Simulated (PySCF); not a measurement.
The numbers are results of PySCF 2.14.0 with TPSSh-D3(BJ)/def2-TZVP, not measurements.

```python
import json, numpy as np
from pyscf import gto, dft
from fastk import lowrank_exchange
atoms = """
C     -0.878390     1.637574    -0.211242
Si    -0.182753    -0.085346    -0.524930
C     -1.191978    -1.386281     0.391449
Si     2.067326    -0.187235     0.136329
H     -0.840308     1.887423     0.852730
H     -1.921879     1.698034    -0.534038
H     -0.313351     2.398863    -0.755150
H     -0.245818    -0.369758    -1.984969
H     -2.238845    -1.357132     0.075306
H     -1.161759    -1.216117     1.471284
H     -0.810488    -2.392402     0.199482
H      2.197201     0.088859     1.591459
H      2.646933    -1.530547    -0.121662
H      2.890445     0.814838    -0.588453
"""
def scf(charge, spin, dm0=None):
    mol = gto.M(atom=atoms, basis='def2-tzvp', ecp={}, charge=charge, spin=spin, verbose=4, max_memory=5040)
    mf = dft.KS(mol, xc='tpssh').density_fit(auxbasis="def2-universal-jkfit")
    mf.disp = 'd3bj'
    mf.grids.level = 3
    mf.conv_tol = 1e-8
    mf.max_cycle = 60
    mf.kernel(dm0)
    if not mf.converged:
        mf = mf.newton().run(mf.mo_coeff, mf.mo_occ).undo_soscf()
    return mf
mf = scf(0, 0)
lowrank_exchange(mf)  # same exchange matrices as the stock routine, built faster for response steps
e, occ = np.ravel(mf.mo_energy), np.ravel(mf.mo_occ)
ev = 27.211386245988
occupied, empty = np.sort(e[occ > 0]) * ev, np.sort(e[occ == 0]) * ev
print("highest occupied levels (eV):", np.round(occupied[-6:], 3))
print("lowest empty levels (eV):", np.round(empty[:6], 3))
res = dict(converged=bool(mf.converged), energy=mf.e_tot, dispersion=float(mf.get_dispersion()) if mf.do_disp() else 0.0, nlc=bool(mf.do_nlc()), nao=mf.mol.nao, cycles=mf.cycles,
           occupied=occupied[-8:].tolist(), empty=empty[:8].tolist(), dipole=mf.dip_moment().tolist(), s2=float(mf.spin_square()[0]),
           mulliken=mf.mulliken_pop(verbose=3)[1].tolist(), meta_lowdin=mf.mulliken_meta(verbose=3)[1].tolist())
mf.grids = dft.gen_grid.Grids(mf.mol).set(level=2).build()  # coarser grid for the response steps
for singlet, n in ((True, 6), (False, 3)):
    td = mf.TDA(); td.singlet = singlet; td.nstates = n; td.conv_tol = 1e-4; td.kernel(); td.analyze(verbose=3)
    res["singlets" if singlet else "triplets"] = dict(e=(td.e * ev).tolist(), converged=np.ravel(td.converged).tolist(), f=td.oscillator_strength().tolist() if singlet else None)
dm = mf.make_rdm1()
res["vertical"] = []
for charge, spin in [(1, 1)]:
    ion = scf(charge, spin, np.array([dm / 2, dm / 2]) if dm.ndim == 2 else dm.sum(0))
    res["vertical"].append(dict(charge=charge, spin=spin, energy=ion.e_tot, converged=bool(ion.converged), s2=float(ion.spin_square()[0]), homo=float(np.ravel(ion.mo_energy)[np.ravel(ion.mo_occ) > 0].max() * ev)))
json.dump(res, open("result.json", "w"))
```

Output (fastk is a local helper that only speeds up exchange builds; the second block of atomic charges is the meta-Löwdin one):

```
nuclear repulsion = 218.539730076528
number of shells = 88
number of NR pGTOs = 298
number of NR cGTOs = 196
basis = def2-tzvp
ecp = {}

******** <class 'pyscf.df.df_jk.DFRKS'> ********
method = DFRKS
initial guess = minao
damping factor = 0
level_shift factor = 0
DIIS = <class 'pyscf.scf.diis.CDIIS'>
diis_start_cycle = 1
diis_space = 8
diis_damp = 0
SCF conv_tol = 1e-08
SCF conv_tol_grad = None
SCF max_cycles = 60
direct_scf = False
XC library pyscf.dft.libxc version 7.1.2
    S. Lehtola, C. Steigemann, M. J. T. Oliveira, and M. A. L. Marques,  SoftwareX 7, 1–5 (2018)
XC functionals = tpssh
    V. N. Staroverov, G. E. Scuseria, J. Tao, and J. P. Perdew,  J. Chem. Phys. 119, 12129 (2003)
radial grids:
    Treutler-Ahlrichs [JCP 102, 346 (1995); DOI:10.1063/1.469408] (M4) radial grids

becke partition: Becke, JCP 88, 2547 (1988); DOI:10.1063/1.454033
grids dens level: 3
symmetrized grids: False
small_rho_cutoff = 0
Initial guess from minao.
tot grids = 164680
******** <class 'pyscf.df.df.DF'> ********
auxbasis = def2-universal-jkfit
Calc dispersion correction with DFTD3.
Parameters: xc=tpssh, version=d3bj, atm=False
init E= -661.064392796509
  HOMO = -0.301466341477685  LUMO = -0.0463299020726447  gap/eV = 6.94262
cycle= 1 E= -661.280659770821  delta_E= -0.216  |g|= 0.503  |ddm|= 2.52
  HOMO = -0.228043358557941  LUMO = 0.0141439882708432  gap/eV = 6.59025
cycle= 2 E= -661.240800832048  delta_E= 0.0399  |g|= 0.616  |ddm|= 0.781
  HOMO = -0.2621023214834  LUMO = 0.00564099843365189  gap/eV = 7.28567
cycle= 3 E= -661.342500278892  delta_E= -0.102  |g|= 0.0445  |ddm|= 0.47
  HOMO = -0.265967059080278  LUMO = 0.00333185259514276  gap/eV = 7.32800
cycle= 4 E= -661.343070073396  delta_E= -0.00057  |g|= 0.0185  |ddm|= 0.058
  HOMO = -0.26571158251112  LUMO = 0.00360429593118462  gap/eV = 7.32846
cycle= 5 E= -661.343185979944  delta_E= -0.000116  |g|= 0.00323  |ddm|= 0.0188
  HOMO = -0.265343051460533  LUMO = 0.00391591656233479  gap/eV = 7.32691
cycle= 6 E= -661.343188416202  delta_E= -2.44e-06  |g|= 0.000581  |ddm|= 0.00297
  HOMO = -0.265470595708873  LUMO = 0.00384122085908634  gap/eV = 7.32835
cycle= 7 E= -661.343188507425  delta_E= -9.12e-08  |g|= 0.000261  |ddm|= 0.000795
  HOMO = -0.265426043356712  LUMO = 0.00386755928965389  gap/eV = 7.32785
cycle= 8 E= -661.343188528719  delta_E= -2.13e-08  |g|= 2.34e-05  |ddm|= 0.000257
  HOMO = -0.26543126194294  LUMO = 0.00386468214235638  gap/eV = 7.32792
cycle= 9 E= -661.34318852888  delta_E= -1.61e-10  |g|= 3.9e-06  |ddm|= 2.59e-05
  HOMO = -0.265430386282638  LUMO = 0.00386518473667263  gap/eV = 7.32791
Extra cycle  E= -661.343188528883  delta_E= -3.41e-12  |g|= 3.18e-06  |ddm|= 7.31e-06
converged SCF energy = -661.343188528883
highest occupied levels (eV): [-10.444  -9.116  -9.089  -8.365  -8.158  -7.223]
lowest empty levels (eV): [0.105 0.124 0.823 1.158 1.443 1.631]
Calc dispersion correction with DFTD3.
Parameters: xc=tpssh, version=d3bj, atm=False
Dipole moment(X, Y, Z, Debye): -1.06082,  0.16586,  0.27919
 ** Mulliken atomic charges  **
charge of    0C =     -0.47608
charge of    1Si =      0.24559
charge of    2C =     -0.47607
charge of    3Si =      0.03465
charge of    4H =      0.13086
charge of    5H =      0.13130
charge of    6H =      0.13653
charge of    7H =     -0.03847
charge of    8H =      0.13130
charge of    9H =      0.13087
charge of   10H =      0.13652
charge of   11H =     -0.03063
charge of   12H =     -0.02819
charge of   13H =     -0.02820
 ** Mulliken atomic charges  **
charge of    0C =     -0.57265
charge of    1Si =      0.58132
charge of    2C =     -0.57266
charge of    3Si =      0.21387
charge of    4H =      0.11984
charge of    5H =      0.12149
charge of    6H =      0.12408
charge of    7H =     -0.11428
charge of    8H =      0.12149
charge of    9H =      0.11984
charge of   10H =      0.12408
charge of   11H =     -0.09124
charge of   12H =     -0.08759
charge of   13H =     -0.08760
tot grids = 99992

******** <class 'pyscf.tdscf.rks.TDA'> for <class 'pyscf.df.df_jk.DFRKS'> ********
nstates = 6 singlet
deg_eia_thresh = 1.000e-03
wfnsym = None
conv_tol = 0.0001
eigh lindep = 1e-12
eigh level_shift = 0
eigh max_cycle = 100

Excitation energies (eV)
[7.04565138 7.07112378 7.74013359 7.79209127 7.93443419 8.02714775]

** Singlet excitation energies and oscillator strengths **
Excited State   1:      7.04565 eV    175.97 nm  f=0.0312
Excited State   2:      7.07112 eV    175.34 nm  f=0.0443
Excited State   3:      7.74013 eV    160.18 nm  f=0.0248
Excited State   4:      7.79209 eV    159.12 nm  f=0.0273
Excited State   5:      7.93443 eV    156.26 nm  f=0.0272
Excited State   6:      8.02715 eV    154.46 nm  f=0.0701

******** <class 'pyscf.tdscf.rks.TDA'> for <class 'pyscf.df.df_jk.DFRKS'> ********
nstates = 3 triplet
deg_eia_thresh = 1.000e-03
wfnsym = None
conv_tol = 0.0001
eigh lindep = 1e-12
eigh level_shift = 0
eigh max_cycle = 100

Excitation energies (eV)
[6.05500723 6.06227094 6.93374344]

** Triplet excitation energies and oscillator strengths **
Excited State   1:      6.05501 eV    204.76 nm  f=0.0000
Excited State   2:      6.06227 eV    204.52 nm  f=0.0000
Excited State   3:      6.93374 eV    178.81 nm  f=0.0000

nuclear repulsion = 218.539730076528
number of shells = 88
number of NR pGTOs = 298
number of NR cGTOs = 196
basis = def2-tzvp
ecp = {}

******** <class 'pyscf.df.df_jk.DFUKS'> ********
method = DFUKS
initial guess = minao
damping factor = 0
level_shift factor = 0
DIIS = <class 'pyscf.scf.diis.CDIIS'>
diis_start_cycle = 1
diis_space = 8
diis_damp = 0
SCF conv_tol = 1e-08
SCF conv_tol_grad = None
SCF max_cycles = 60
direct_scf = False
number electrons alpha = 25  beta = 24
XC library pyscf.dft.libxc version 7.1.2
    S. Lehtola, C. Steigemann, M. J. T. Oliveira, and M. A. L. Marques,  SoftwareX 7, 1–5 (2018)
XC functionals = tpssh
    V. N. Staroverov, G. E. Scuseria, J. Tao, and J. P. Perdew,  J. Chem. Phys. 119, 12129 (2003)
radial grids:
    Treutler-Ahlrichs [JCP 102, 346 (1995); DOI:10.1063/1.469408] (M4) radial grids

becke partition: Becke, JCP 88, 2547 (1988); DOI:10.1063/1.454033
grids dens level: 3
symmetrized grids: False
small_rho_cutoff = 0
tot grids = 164680
******** <class 'pyscf.df.df.DF'> ********
auxbasis = def2-universal-jkfit
Calc dispersion correction with DFTD3.
Parameters: xc=tpssh, version=d3bj, atm=False
init E= -661.343188528883
  alpha nocc = 25  HOMO = -0.265431148861335  LUMO = 0.00386478411605369
  beta  nocc = 24  HOMO = -0.299791374123542  LUMO = -0.265431148861342

WARN: HOMO -0.265431148861335 >= LUMO -0.265431148861342

cycle= 1 E= -660.952730877738  delta_E= 0.39  |g|= 0.205  |ddm|= 0.455
  alpha nocc = 25  HOMO = -0.536157884359455  LUMO = -0.2483252814624
  beta  nocc = 24  HOMO = -0.531188952971266  LUMO = -0.506963123508996
  HOMO = -0.531188952971  LUMO = -0.506963123509  gap/eV = 0.65922
cycle= 2 E= -660.944558583284  delta_E= 0.00817  |g|= 0.251  |ddm|= 0.525
  alpha nocc = 25  HOMO = -0.504643641391139  LUMO = -0.196113758763079
  beta  nocc = 24  HOMO = -0.497951873965726  LUMO = -0.447606053130183
  HOMO = -0.497951873966  LUMO = -0.44760605313  gap/eV = 1.36998
cycle= 3 E= -660.989356753146  delta_E= -0.0448  |g|= 0.0403  |ddm|= 0.243
  alpha nocc = 25  HOMO = -0.494743205661624  LUMO = -0.19205152205754
  beta  nocc = 24  HOMO = -0.488186514427368  LUMO = -0.440021966991292
  HOMO = -0.488186514427  LUMO = -0.440021966991  gap/eV = 1.31062
cycle= 4 E= -660.990068367076  delta_E= -0.000712  |g|= 0.02  |ddm|= 0.0395
  alpha nocc = 25  HOMO = -0.497499130518774  LUMO = -0.190920659404588
  beta  nocc = 24  HOMO = -0.490596683750554  LUMO = -0.437675136454942
  HOMO = -0.490596683751  LUMO = -0.437675136455  gap/eV = 1.44007
cycle= 5 E= -660.990288131987  delta_E= -0.00022  |g|= 0.00507  |ddm|= 0.0172
  alpha nocc = 25  HOMO = -0.496547402038715  LUMO = -0.191205748614755
  beta  nocc = 24  HOMO = -0.489642106779378  LUMO = -0.437441000591793
  HOMO = -0.489642106779  LUMO = -0.437441000592  gap/eV = 1.42046
cycle= 6 E= -660.990307343  delta_E= -1.92e-05  |g|= 0.00165  |ddm|= 0.00654
  alpha nocc = 25  HOMO = -0.496877865488366  LUMO = -0.19134448734079
  beta  nocc = 24  HOMO = -0.48992263868657  LUMO = -0.437401218686784
  HOMO = -0.489922638687  LUMO = -0.437401218687  gap/eV = 1.42918
cycle= 7 E= -660.990309251094  delta_E= -1.91e-06  |g|= 0.000355  |ddm|= 0.00181
  alpha nocc = 25  HOMO = -0.496948076519112  LUMO = -0.191376601272387
  beta  nocc = 24  HOMO = -0.489957506988656  LUMO = -0.437384731894639
  HOMO = -0.489957506989  LUMO = -0.437384731895  gap/eV = 1.43058
cycle= 8 E= -660.990309366632  delta_E= -1.16e-07  |g|= 0.000111  |ddm|= 0.00053
  alpha nocc = 25  HOMO = -0.496953353082478  LUMO = -0.191373796582681
  beta  nocc = 24  HOMO = -0.489947142817314  LUMO = -0.437385214152421
  HOMO = -0.489947142817  LUMO = -0.437385214152  gap/eV = 1.43028
cycle= 9 E= -660.990309382143  delta_E= -1.55e-08  |g|= 4.75e-05  |ddm|= 0.000189
  alpha nocc = 25  HOMO = -0.496956647253157  LUMO = -0.191371741074877
  beta  nocc = 24  HOMO = -0.489940947853292  LUMO = -0.437384146507011
  HOMO = -0.489940947853  LUMO = -0.437384146507  gap/eV = 1.43014
cycle= 10 E= -660.990309385767  delta_E= -3.62e-09  |g|= 2.25e-05  |ddm|= 0.000107
  alpha nocc = 25  HOMO = -0.496965103517202  LUMO = -0.191370670493776
  beta  nocc = 24  HOMO = -0.489946109227131  LUMO = -0.43738487670835
  HOMO = -0.489946109227  LUMO = -0.437384876708  gap/eV = 1.43026
Extra cycle  E= -660.990309386006  delta_E= -2.39e-10  |g|= 2.4e-05  |ddm|= 4.26e-05
converged SCF energy = -660.990309386006  <S^2> = 0.75361653  2S+1 = 2.0036133
```

Cost: roughly 9 core-minutes.
